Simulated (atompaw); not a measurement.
## Cutoff test, Ir, PAW (atompaw)

Ir, PAW, made with atompaw 4.2.0.5 (LDA (PW92), scalar-relativistic). Core [Xe] 4f14, reference 5d7.5 6s1.5 6p0. Waves: 6s (bound): rc 3.00 bohr; 6s channel at 0.4 Ry: rc 2.60 bohr; 6p (bound, empty): rc 3.00 bohr; 6p channel at 0.35 Ry: rc 3.00 bohr; 5d (bound): rc 3.00 bohr; 5d channel at 0.2 Ry: rc 3.00 bohr. Local part: troulliermartins scheme with l = 3 at -0.5 Ry, radius 2.55 bohr. Core correction: smooth core density matched at 2.50 bohr. Augmentation charge: sinc compensation charge, radius 2.45 bohr; PAW radius 3.00 bohr; waves and projectors: custom polynom vanderbiltortho.

The pseudo-atom Hamiltonian at the reference potential is diagonalised in spherical Bessel functions j_l(qr) that vanish at 20 bohr, with q² up to the cutoff. All-electron valence levels (Ry): 6s -0.4557, 6p -0.0872, 5d -0.4757.

Problem. How do the lowest levels (Ry) of each channel move with the cutoff, and are there ghosts?

Solution.

| cutoff (Ry) | s #1 | s #2 | p #1 | p #2 | d #1 | d #2 | f #1 | Σ f·Δε (mRy) |
| --- | --- | --- | --- | --- | --- | --- | --- | --- |
| 8 | -0.4557 | 0.0100 | -0.0871 | 0.0538 | -0.4668 | 0.0675 | 0.1143 | 67.5 |
| 10 | -0.4557 | 0.0099 | -0.1186 | -0.0864 | -0.4745 | 0.0675 | 0.1143 | 9.3 |
| 12 | -0.4557 | 0.0099 | -1.2570 | -0.0871 | -0.4748 | 0.0675 | 0.1143 | 7.1 |
| 18 | -0.4557 | 0.0099 | -2.1625 | -0.0871 | -0.4756 | 0.0675 | 0.1143 | 0.9 |
| 21 | -0.4557 | 0.0099 | -2.2138 | -0.0871 | -0.4757 | 0.0675 | 0.1143 | 0.5 |
| 25 | -0.4557 | 0.0099 | -2.2261 | -0.0871 | -0.4757 | 0.0675 | 0.1143 | 0.5 |
| 400 | -0.4557 | 0.0099 | -2.2292 | -0.0871 | -0.4758 | 0.0675 | 0.1143 | 0.0 |

Result: ghost state, extra bound levels that the all-electron valence spectrum of the same l lacks: p at -30.3 eV (a true bound ghost makes a file unfit for plane-wave use); 10 mRy is reached at 10 Ry and 1 mRy at 18 Ry.

Cost: the atompaw run behind this took 7.1 s of wall time on one thread (processor not recorded).
